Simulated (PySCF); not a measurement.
Finite-field polarisability of Pb⁺ (lead, charge +1)

[Xe] 4f14 5d10 6s2 6p1, 2P determinant. Calculation: PySCF 2.14, in aug-cc-pwCVTZ-PP with ECP60MDF (8s7p6d4f1g, 96 functions); scalar relativity through the core potential. Frozen: 5s2 5p6 5d10. Energy changes in a uniform field (μhartree):

```csv
axis,F (au),HF,MP2,CCSD,CCSD(T)
x,0.0028,-100.937,-100.199,-99.924,-99.962
x,0.0056,-403.877,-400.929,-399.830,-399.983
y,0.0024,-100.404,-99.763,-99.755,-99.792
y,0.0048,-402.079,-399.504,-399.463,-399.610
```

By symmetry the remaining axis equals x.

Problem. Derive α along x at CCSD(T) from the two fields.

Solution. With ΔE = −αF²/2 − γF⁴/24, α = −(16 ΔE(F) − ΔE(2F))/(6F²) = 25.50 bohr³.

Problem. And the mean polarisability at each level?

Solution. The components xx, yy, zz at CCSD(T) are 25.50, 34.64, 25.50, the third axis being equal by symmetry to one of the two computed. Means: HF 28.78, MP2 28.58, CCSD 28.53, CCSD(T) 28.54 bohr³.

Spin-orbit coupling, absent here, splits the open shell strongly.
